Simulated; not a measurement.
The gradient vanishes at this geometry of H9NSi3 (point group C3v).

```xyz
13

Si    -1.4003     1.0448    -0.1450
Si    -0.2080    -1.6940     0.4002
Si     1.6093     0.6529    -0.2390
N      0.0053     0.0201     0.0889
H     -2.5063     0.5517     0.7308
H     -1.0369     2.4493     0.2138
H     -1.8868     1.0354    -1.5625
H     -0.3509    -2.4919    -0.8603
H      0.9874    -2.2012     1.1400
H     -1.4461    -1.8846     1.2154
H      1.6400     2.1008     0.1299
H      1.9893     0.5304    -1.6836
H      2.6040    -0.1136     0.5713
```
Charge 0, spin multiplicity 1.

Minimum or saddle, according to PBE/def2-TZVP, restricted as run?

First-order saddle, 95i cm⁻¹. Modes (cm⁻¹): 95i, 37, 37, 164, 197, 198, 477, 627, 658, 659, 675, 675 (the lowest ones). The lowest imaginary mode moves all nine H atoms about equally: the three SiH3 groups twist together about their Si–N bonds. Stepping along it and relaxing lowers the energy by 3.05 kJ/mol: the bonds are kept (that point against this one: another conformation, H–Si–N–Si torsions 0/60/61° against 35°), and the point group is then C3h (minimum).
